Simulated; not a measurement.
All-electron atom: Bh I in [Rn] 5f14 6d5 7s2. Calculated with a radial shooting solver on a logarithmic mesh with Libxc functionals: scalar-relativistic Kohn-Sham, PBE, spin-polarised, spherical densities, point nucleus; open shells are filled with parallel spins first (spin-orbit coupling, left out, can overturn this in heavy ions).

Radial electron density D(r) = 4 pi r^2 rho(r):

| r (bohr) | D(r) (e/bohr) | spin D(r) |
|---|---|---|
| 0.0004693 | 23.37 | 0.00000397 |
| 0.0006515 | 33.77 | 0.00000537 |
| 0.0009117 | 48.42 | 0.00000674 |
| 0.001266 | 67.31 | 0.00000688 |
| 0.001771 | 91.32 | 0.00000249 |
| 0.002458 | 117.8 | -0.0000146 |
| 0.00344 | 143.8 | -0.0000665 |
| 0.004776 | 161.3 | -0.000196 |
| 0.006683 | 163.9 | -0.000498 |
| 0.009277 | 151.5 | -0.00105 |
| 0.01298 | 139.5 | -0.00168 |
| 0.01802 | 154.6 | -0.000733 |
| 0.02522 | 199.2 | 0.00791 |
| 0.03501 | 220.4 | 0.0364 |
| 0.04899 | 187.2 | 0.0935 |
| 0.068 | 181.6 | 0.132 |
| 0.09516 | 218.5 | 0.0578 |
| 0.1321 | 173.1 | -0.0232 |
| 0.1848 | 151.0 | 0.152 |
| 0.2566 | 159.3 | 0.143 |
| 0.3591 | 81.38 | 0.0369 |
| 0.4985 | 65.39 | 0.470 |
| 0.6975 | 52.56 | 0.00541 |
| 0.9683 | 27.97 | 0.402 |
| 1.355 | 13.74 | 2.40 |
| 1.881 | 5.967 | 2.78 |
| 2.632 | 2.602 | 1.51 |
| 3.654 | 0.9096 | 0.432 |
| 5.113 | 0.1656 | 0.0539 |
| 7.098 | 0.01380 | 0.00255 |
| 9.932 | 0.0003388 | 0.0000230 |

D(r) has 5 maxima, at r = 0.00593, 0.0334, 0.0967, 0.229, 0.527 bohr, and minima at 0.0133, 0.0594, 0.165, 0.446 bohr, inside which lie 1.79, 10.58, 30.20, 62.93 electrons.

Timing: the run behind this took 0.58 s on one thread (processor not recorded).
